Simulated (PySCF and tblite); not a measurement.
Values are calculated unless marked as measured or tabulated.
## C5H9FSi, numbered as in [CH:1]#[C:2][C@H:3]([F:4])[C@H:5]([CH3:6])[SiH3:7]: conformational analysis

Conformers came from 60 starts (ETKDG, MMFF94s, GFN2-xTB); geometries are GFN2-xTB. Free energies are PBE0-D3(BJ)/pcSseg-1 (IEF-PCM, water) single points with GFN2-xTB rigid-rotor and vibrational terms (modes under about 100 cm⁻¹ blended into free rotors). Symmetry numbers and mirror images are counted. Conformers within 2.5 kcal/mol (GFN2-xTB free energy) were kept, 6 at most. GIAO shieldings: PBE0/pcSseg-1 (IEF-PCM, water). Shifts are against TMS (¹H), TMS (¹³C), CFCl3 (¹⁹F), TMS (²⁹Si) at the same level. Run with PySCF (density fitting) and tblite.

Torsions listed: F4–C3–C5–Si7.

| conformer | shape | symmetry | E(GFN2) kcal/mol | E(DFT) kcal/mol | G(298.15 K) kcal/mol | weight % | dipole D |
| --- | --- | --- | --- | --- | --- | --- | --- |
| 1 | 171° | C1 | 0.53 | 0.00 | 0.00 | 49.3 | 1.90 |
| 2 | -49° | C1 | 0.17 | 0.43 | 0.36 | 26.9 | 2.50 |
| 3 | 48° | C1 | 0.00 | 0.49 | 0.43 | 23.7 | 2.52 |

Weights (%) against temperature:

| T (K) | 1 | 2 | 3 | S(mix) cal/mol/K |
| --- | --- | --- | --- | --- |
| 250 | 52.7 | 25.4 | 21.8 | 2.02 |
| 298.15 | 49.3 | 26.9 | 23.7 | 2.07 |
| 350 | 46.7 | 28.1 | 25.2 | 2.10 |

Averaged shifts at 298.15 K. ¹H: 5.61 (H3, 1H), 3.78 (H7, 3H), 2.74 (H1, 1H), 1.86 (H5, 1H), 1.37 (H6, 3H) ppm. ¹³C: 90.2 (C3), 89.4 (C1), 86.5 (C2), 29.7 (C5), 14.8 (C6) ppm. ¹⁹F: -202.8 (F4) ppm. ²⁹Si: -66.8 (Si7) ppm.

Coordinates of conformer 1 (Å):

```xyz
16

C     2.719   -0.112    0.217
C     1.703   -0.215   -0.406
C     0.487   -0.287   -1.195
F     0.606    0.566   -2.292
C    -0.759    0.085   -0.392
C    -0.624    1.493    0.186
Si   -1.118   -1.213    0.963
H     3.604   -0.044    0.777
H     0.387   -1.295   -1.625
H    -1.590    0.091   -1.107
H     0.190    1.536    0.907
H    -0.417    2.213   -0.604
H    -1.545    1.787    0.686
H    -0.039   -1.209    1.949
H    -1.221   -2.532    0.335
H    -2.390   -0.854    1.591
```

Unscaled ¹⁹F and ²⁹Si shifts at such levels can be off by tens of ppm; differences between conformers or isomers are more reliable. Shifts are unscaled: against experiment ¹³C can be off by 15 ppm or more and ¹H by 0.8 ppm.

Search and properties took 71 s on 1 thread of Arm Neoverse V1 (shared host) (rough), launched as `OMP_NUM_THREADS=1 python ens_run.py task.json out`.
